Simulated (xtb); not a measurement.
Someone meant to run GFN2-xTB (xtb 6.7.1) on magnesium atom (Mg), singlet (GFN-xTB shapes and energies of metal compounds can be far from the true ones).

The xtb input:
```
$ xtb mol.xyz --gfn 2 --chrg 0 --uhf 0 --alpb chc3l --json

# file mol.xyz
1

Mg     0.00000000     0.00000000     0.00000000
```

The log (banner, timings and long lists left out):

```
   ID    Z sym.   atoms
    1   12 Mg     1

           -------------------------------------------------
          |                Calculation Setup                |
           -------------------------------------------------

########################################################################
[ERROR] Program stopped due to fatal error
-2- Could not setup defaults
-1- solv_model_loadInternalParam: solvent: 'chc3l' is not parametrized
########################################################################
```

### Question
What went wrong, and how is it mended?

### Answer
The solvent name is misspelt. The program stops before any SCF cycle: `-1- solv_model_loadInternalParam: solvent: 'chc3l' is not parametrized`. Mend: a solvent from the ALPB list, or none as in the mended run.
```diff
-$ xtb mol.xyz --gfn 2 --chrg 0 --uhf 0 --alpb chc3l --json
+$ xtb mol.xyz --gfn 2 --chrg 0 --uhf 0 --json
```
The mended run converges to -0.46597 Eh.
